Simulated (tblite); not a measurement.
C7H17NSi.
Geometry (GFN2-xTB, Å), atoms numbered from 1 in this order:
```xyz
26
C7H17NSi angstrom
C      2.3087    1.3303    0.2464
N      2.1628   -0.0900    0.0397
C      3.4363   -0.7368   -0.1446
Si     0.8343   -0.9952    0.6522
C     -0.7567    0.0016    0.3959
C     -1.0497    0.3727   -1.0579
C     -2.5436    0.7280   -1.0779
C     -3.1554    0.0368    0.1557
C     -2.0140   -0.7748    0.7770
H      2.9086    1.5514    1.1382
H      1.3330    1.7916    0.3629
H      2.8093    1.7801   -0.6167
H      3.2828   -1.7893   -0.3628
H      4.0667   -0.6569    0.7492
H      3.9697   -0.2753   -0.9799
H      0.8115   -2.2196   -0.1568
H      0.9220   -1.3770    2.0782
H     -0.7478    0.9196    0.9932
H     -0.4260    1.1906   -1.4155
H     -0.8655   -0.4935   -1.6957
H     -3.0144    0.3927   -2.0018
H     -2.6794    1.8083   -1.0132
H     -4.0023   -0.5954   -0.1091
H     -3.5089    0.7832    0.8687
H     -2.1260   -0.8896    1.8543
H     -1.9770   -1.7709    0.3333
```

Method: GFN2-xTB as coded in tblite; computed harmonic values from a numerical Hessian at the method's own geometry, unscaled. The method is semi-empirical: single wavenumbers can be off by several per cent or more. Modes of hydrogen on silicon can be 10 to 20 % off. One conformer, not necessarily the lowest.

Harmonic wavenumbers (cm⁻¹): 39.5, 47.1, 63.4, 86.8, 153.3, 158.9, 196.9, 225.8, 263.2, 272.5, 350.6, 399.0, 463.1, 530.9, 602.9, 620.5, 689.6, 752.1, 783.7, 805.2, 834.3, 848.6, 953.6, 967.3, 998.7, 1013.3, 1023.5, 1039.8, 1055.1, 1088.7, 1115.7, 1125.7, 1127.6, 1151.2, 1189.1, 1206.0, 1208.7, 1221.9, 1256.2, 1270.8, 1305.2, 1308.2, 1314.5, 1332.6, 1336.5, 1416.5, 1427.0, 1481.0, 1486.1, 1490.2, 1498.4, 1501.1, 1501.6, 1511.3, 1515.8, 2125.1, 2227.2, 2888.7, 2893.2, 2920.4, 2942.6, 2953.6, 2964.8, 2972.9, 2978.4, 2993.0, 2995.1, 3003.1, 3006.4, 3007.8, 3046.6, 3052.9.

A = 3030, B = 698.4, C = 631.5 MHz; mass 143.113 u (most abundant isotopes); point group C1, symmetry number 1.

What is the zero-point energy?

½Σν̃ = 49799 cm⁻¹ = 595.73 kJ/mol.

Give the ideal-gas entropy at 350 K and 1 bar in the rigid-rotor, harmonic-oscillator model (classical rotation).

Translation 174.09, rotation 126.96, vibration 185.58: S = 486.6 J/(mol K).

And Cp and H(350 K) − H(0)?

Cp = 217.55 J/(mol K), of which vibrations give 184.30 (their classical limit is 72 R = 598.6); H(350 K) − H(0) = 44.18 kJ/mol without the zero-point energy, 32.54 from vibrations.

What must be added to the electronic energy to get the Gibbs energy at 350 K and 1 bar?

ZPE + [H(350 K) − H(0)] − T·S = 595.73 + 44.18 − 170.32 = 469.59 kJ/mol.

Blend soft modes into free rotors: weight 1/[1 + (100 cm⁻¹/ν̃)⁴] for the oscillator and the rest for a rotor with moment μB/(μ + B), μ = h/(8π²ν), B = 10⁻⁴⁴ kg m². What vibrational entropy results?

165.76 J/(mol K) in place of 185.58, which changes −T·S at 350 K by +6.94 kJ/mol.

How do the functions run with temperature in this model?

```tsv
T (K)	S (J/(mol K))	Cp (J/(mol K))	H − H(0) (kJ/mol)	G − H(0) (kJ/mol)	ln q(vib)
100	312.6	92.4	6.34	-24.92	2.78
200	390.3	136.7	17.80	-60.26	6.27
300	455.3	189.1	34.01	-102.59	9.54
500	578.0	297.1	82.95	-206.04	15.93
800	744.2	409.4	190.34	-404.99	25.37
1000	841.1	459.0	277.44	-563.69	31.39
```

q(vib) and H(0) count from the zero-point level.

Which modes carry the vibrational entropy at 350 K?

39.5 cm⁻¹: 23.44; 47.1 cm⁻¹: 21.98; 63.4 cm⁻¹: 19.52; 86.8 cm⁻¹: 16.93; 153.3 cm⁻¹: 12.29; 158.9 cm⁻¹: 12.00 J/(mol K); the other 66 give 79.42 together.

Hindered rotation and anharmonicity are outside this model. Other conformers, if any are populated, would add a mixing term that is left out. The structure is chiral; the term R ln 2 for an equal mix with its mirror image is left out.

Hardware: one thread, Arm Neoverse N1 (aarch64) (shared host). Cost: 2.3 s of wall time. The figure is for the frequency step alone.
